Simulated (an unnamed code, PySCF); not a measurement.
Stretching the Ge1–H3 bond in GeH3I (SMILES [GeH3][I]) (multiplicity 1 held, fragments rigid). Energies count from the point at 1.533 Å.
Geometry at that point (charge 0, multiplicity 1):
```xyz
5

Ge    -1.51348    -0.02836    -0.00005
I      1.02558     0.01922     0.00003
H     -1.95179    -1.26717    -0.78974
H     -1.97362    -0.10568     1.46032
H     -1.99918     1.26185    -0.67076
```

R- and RO- levels are restricted; in cc, def2 and unpolarised 6-31G sets they are followed outwards from rest.

Frozen-core correlation. Filled d and f shells under p-block atoms count as core. Rows in 3-21G carry no dispersion term and start afresh at each structure; the Pople sets are all-electron and without relativity.

Run with the unnamed code (Gaussian basis) for Hartree–Fock, density functionals and correlated methods; PySCF for 3-21G rows.  In def2 rows elements past Kr take small-core potentials, without spin–orbit coupling.

Task: One of these levels gives 5.179 eV for the energy at R = 4.906 Å. Name it.
A. R-PBE/def2-TZVPP
B. R-HF/3-21G
C. R-B3LYP/def2-TZVPP
D. R-CCSD/def2-TZVPP

Result: C, R-B3LYP/def2-TZVPP. The others give 7.471 (R-HF/3-21G), 4.692 (R-PBE/def2-TZVPP), 4.233 (R-CCSD/def2-TZVPP). With the bond stretched this far, restricted CCSD ends too high, as do the other restricted levels here: this is a failure of the methods, and none of these values is the bond's true dissociation energy.

Doubts at one or more of the structures used: a restricted determinant that unrestricted orbitals would lower (R-HF/3-21G, R-PBE/def2-TZVPP, R-B3LYP/def2-TZVPP, R-CCSD/def2-TZVPP); other coupled-cluster roots lie near (R-CCSD/def2-TZVPP); T1 above 0.05 (R-CCSD/def2-TZVPP).

The unnamed code is a quantum-chemistry and plane-wave program.
